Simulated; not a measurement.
**Molecular dynamics of BF₂H₃O**

input.yaml

```yaml
crystal:
  periodic: [false, false, false]
  atoms:
    - { symbol: B, position_ang: [-0.447631, -0.267978, -0.133828] }
    - { symbol: H, position_ang: [0.241701, -0.013764, -1.309063] }
    - { symbol: F, position_ang: [-0.796486, -1.602532, -0.087219] }
    - { symbol: F, position_ang: [-1.464154, 0.675673, 0.016092] }
    - { symbol: H, position_ang: [0.904598, 0.276197, -0.555655] }
    - { symbol: O, position_ang: [0.828171, 0.093094, 0.715126] }
    - { symbol: H, position_ang: [0.7338, 0.839408, 1.354646] }
magnetization:
  spin_polarized: true
basis:
  gaussian: { orbitals: "6-31G" }
hamiltonian:
  xc: pbe
  dispersion: d4
md:
  timestep: 0.5
  n_steps: 200
  ensemble: nve
  temperature: 100.0
  initial_velocities: maxwell_boltzmann
  seed: 7427
```

Launched with:

```bash
$ dft run input.yaml --threads 1 --pin off --max-ram 2048MiB --backend cpu --events-out ev --progress --plain --runs-dir out
```

It starts at the highest image of a converged band. Of that band: Neighbouring images differ by up to 1.3 eV, so the band resolves the path poorly. A vibrational analysis at the climbing image gives one clearly imaginary mode, 1319i cm⁻¹: a first-order saddle point.

Output, in part (step lines, the closing report, with atoms numbered from 0):

```
md step     0: t =     0.00 fs  T =   100.0 K  F+E_penalty+E_count = -8197.18923557 eV  E_kin = 0.064630 eV  conserved = -8197.12460557 eV  (25 SCF iters)
md step     1: t =     0.50 fs  T =    98.0 K  F+E_penalty+E_count = -8197.18793293 eV  E_kin = 0.063349 eV  conserved = -8197.12458376 eV  (22 SCF iters)
md step     2: t =     1.00 fs  T =    92.7 K  F+E_penalty+E_count = -8197.18446652 eV  E_kin = 0.059940 eV  conserved = -8197.12452649 eV  (22 SCF iters)
md step     3: t =     1.50 fs  T =    85.5 K  F+E_penalty+E_count = -8197.17972297 eV  E_kin = 0.055266 eV  conserved = -8197.12445717 eV  (22 SCF iters)
md step     4: t =     2.00 fs  T =    77.9 K  F+E_penalty+E_count = -8197.17477585 eV  E_kin = 0.050371 eV  conserved = -8197.12440489 eV  (22 SCF iters)
md step     5: t =     2.50 fs  T =    71.3 K  F+E_penalty+E_count = -8197.17043998 eV  E_kin = 0.046051 eV  conserved = -8197.12438920 eV  (22 SCF iters)
md step     6: t =     3.00 fs  T =    65.9 K  F+E_penalty+E_count = -8197.16697456 eV  E_kin = 0.042566 eV  conserved = -8197.12440886 eV  (22 SCF iters)
md step     7: t =     3.50 fs  T =    61.4 K  F+E_penalty+E_count = -8197.16409839 eV  E_kin = 0.039654 eV  conserved = -8197.12444418 eV  (22 SCF iters)
[... lines left out ...]
Total energy: -8197.62109436 eV, -301.2570186707 hartree
Atom 0 at    -1.119293    -0.453277    -0.756157 Å, force     0.319323    -0.487956     1.164943 eV/Å
Atom 1 at    -1.148987    -0.499867    -1.966588 Å, force    -0.026147     0.333997     0.471761 eV/Å
Atom 2 at    -0.717035    -1.643557    -0.090884 Å, force    -0.669046     1.737236    -0.548314 eV/Å
Atom 3 at    -1.526451     0.665248     0.001025 Å, force     0.438954    -1.542125    -0.920067 eV/Å
Atom 4 at     0.857110    -0.021641     1.880064 Å, force     0.382129     0.417536    -0.100204 eV/Å
Atom 5 at     1.277315     0.318628     1.057081 Å, force    -1.474084    -1.649474    -0.784685 eV/Å
Atom 6 at     1.922895     1.000570     1.175979 Å, force     1.028872     1.190786     0.716567 eV/Å
Dipole moment:     0.168895     0.211030     0.224983 e Å
```

The steps, from the saved trajectory:

| time (fs) | T (K) | potential energy less start (eV) | conserved less start (meV/atom) |
| --- | --- | --- | --- |
| 0.0 | 100 | 0.000 | 0.00 |
| 3.0 | 66 | 0.022 | 0.03 |
| 6.0 | 37 | 0.041 | 0.03 |
| 9.0 | 47 | 0.034 | 0.01 |
| 12.0 | 72 | 0.019 | 0.05 |
| 15.0 | 254 | -0.099 | 0.08 |
| 18.0 | 716 | -0.399 | -0.08 |
| 21.0 | 1169 | -0.691 | -0.04 |
| 24.0 | 1412 | -0.849 | -0.10 |
| 27.0 | 1570 | -0.950 | -0.07 |
| 30.0 | 1686 | -1.024 | 0.10 |
| 33.0 | 1686 | -1.027 | -0.26 |
| 36.0 | 1332 | -0.795 | 0.12 |
| 39.0 | 1514 | -0.915 | -0.14 |
| 42.0 | 1347 | -0.807 | -0.20 |
| 45.0 | 993 | -0.577 | 0.05 |
| 48.0 | 1054 | -0.618 | -0.25 |
| 51.0 | 949 | -0.550 | -0.18 |
| 54.0 | 633 | -0.344 | 0.12 |
| 57.0 | 869 | -0.499 | -0.29 |
| 60.0 | 873 | -0.499 | 0.03 |
| 63.0 | 903 | -0.520 | -0.08 |
| 66.0 | 867 | -0.496 | -0.08 |
| 69.0 | 879 | -0.502 | 0.12 |
| 72.0 | 1034 | -0.605 | -0.15 |
| 75.0 | 1024 | -0.597 | -0.05 |
| 78.0 | 958 | -0.554 | -0.02 |
| 81.0 | 930 | -0.538 | -0.23 |
| 84.0 | 702 | -0.388 | 0.12 |
| 87.0 | 914 | -0.528 | -0.25 |
| 90.0 | 791 | -0.447 | -0.06 |
| 93.0 | 738 | -0.412 | 0.01 |
| 96.0 | 812 | -0.461 | -0.16 |
| 99.0 | 730 | -0.407 | 0.05 |

The run went to its last step. The conserved energy stayed within 0.33 meV per atom of its start (net change -0.17 meV per atom), so the integration is sound. The system heated up, since it started high on the potential surface and ran downhill. A run of 0.1 ps of so small a system gives no equilibrium averages. The orbitals stay closed-shell, which can raise the energy where a bond breaks towards radicals; this wasn't checked here. Limits of this set-up: no polarisation functions.

The step under study would form B1–O6, H2–H5 and break B1–H2, H5–O6. These pairs go: B1–O6 1.57 → 3.10 Å, H2–H5 1.04 → 4.36 Å, B1–H2 1.39 → 1.21 Å, H5–O6 1.29 → 0.98 Å. In the last frame they stand as before the step (other bonds may differ from the relaxed reactants and products). It ends as BF2H + H2O. Pairs count as bonded within 1.25 times the sum of covalent radii (0.12 Å more for H–H).

Last frame:

```xyz
7
Properties=species:S:1:pos:R:3
B -1.119 -0.453 -0.756
H -1.149 -0.500 -1.967
F -0.717 -1.644 -0.091
F -1.526 0.665 0.001
H 0.857 -0.022 1.880
O 1.277 0.319 1.057
H 1.923 1.001 1.176
```

The run took 10 min on 1 thread of Intel(R) Xeon(R) Processor @ 2.50GHz (Skylake/Cascade Lake) (shared host), peak memory 0.11 GiB.
